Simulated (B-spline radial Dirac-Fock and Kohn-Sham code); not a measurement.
Electron momentum distribution of Ra³⁴⁺: Compton profiles

System: the Ra³⁴⁺ ion, [Kr] 4d10 4f8.

Method: the impulse approximation on Dirac-Fock orbitals of the configuration average with a finite nucleus. Computed with a B-spline atomic structure program. pz is in atomic units of momentum; subshell profiles are per electron, for a selection of subshells; open shells are spread over both j values by their weights.

| pz | J total | J 3s1/2 | J 3d3/2 | J 4d3/2 | J 4f7/2 |
| --- | --- | --- | --- | --- | --- |
| 0 | 2.451 | 0.0620 | 0.0256 | 0.0589 | 0.0460 |
| 0.58 | 2.444 | 0.0616 | 0.0256 | 0.0589 | 0.0460 |
| 0.78 | 2.438 | 0.0613 | 0.0256 | 0.0589 | 0.0460 |
| 1 | 2.430 | 0.0608 | 0.0256 | 0.0589 | 0.0460 |
| 1.4 | 2.410 | 0.0597 | 0.0256 | 0.0589 | 0.0460 |
| 1.9 | 2.374 | 0.0579 | 0.0256 | 0.0589 | 0.0460 |
| 2.5 | 2.315 | 0.0551 | 0.0256 | 0.0586 | 0.0460 |
| 3.4 | 2.194 | 0.0499 | 0.0256 | 0.0575 | 0.0459 |
| 4.5 | 1.995 | 0.0425 | 0.0256 | 0.0536 | 0.0452 |
| 6 | 1.665 | 0.0319 | 0.0254 | 0.0431 | 0.0422 |
| 8.1 | 1.215 | 0.0192 | 0.0248 | 0.0242 | 0.0333 |
| 11 | 0.7861 | 0.00874 | 0.0225 | 0.00746 | 0.0189 |
| 15 | 0.4776 | 0.00493 | 0.0172 | 0.00269 | 0.00675 |
| 19 | 0.3098 | 0.00477 | 0.0115 | 0.00256 | 0.00222 |
| 26 | 0.1586 | 0.00316 | 0.00467 | 0.00150 | 0.000332 |

J(0) = 2.451. The 4d5/2 subshell gives the largest part, 15 %.

Mean momentum ⟨p⟩ by subshell (a.u.): 1s1/2 102, 2s1/2 36.5, 2p1/2 47.5, 2p3/2 39.2, 3s1/2 18.3, 3p1/2 21.7, 3p3/2 19.3, 3d3/2 23.2, 3d5/2 22.4, 4s1/2 10.1, 4p1/2 11.4, 4p3/2 10.5, 4d3/2 11.8, 4d5/2 11.5, 4f5/2 12.7, 4f7/2 12.6.
